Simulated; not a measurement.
Values are calculated unless marked as measured or tabulated.
All-electron atom: Md96+ in [He] 2s2 2p1 (the NIST ground configuration). Code: a radial shooting solver on a logarithmic mesh with Libxc functionals. Model: Dirac Kohn-Sham, PBE, spin-unpolarised, spherical densities, finite nucleus; open shells fill j = l - 1/2 first; Fermi nuclear charge, rms radius 5.89 fm (estimated from 0.836 A^(1/3) + 0.57 fm).

Radial electron density D(r) = 4 pi r^2 rho(r):

r (bohr)  D(r) (e/bohr)
0.001572          60.57
0.001952          75.23
0.002403          90.99
0.002958          107.6
0.003642          123.9
0.004521          138.5
0.005566          147.9
0.006853          150.3
0.008437          144.0
0.01047           128.2
0.01289           106.9
0.01587           85.08
0.01954           68.88
0.02426           62.10
0.02986           63.28
0.03677           64.47
0.04527           57.88
0.05618           41.30
0.06917           22.53
0.08517           8.771
0.1049            2.268
0.1301           0.3281
0.1602          0.02734
0.1973         0.001076

D(r) has 2 maxima, at r = 0.00658, 0.0350 bohr, and minima at 0.0254 bohr, inside which lie 2.44 electrons.

The run behind this took 0.03 s (wall time) on one thread (processor not recorded).
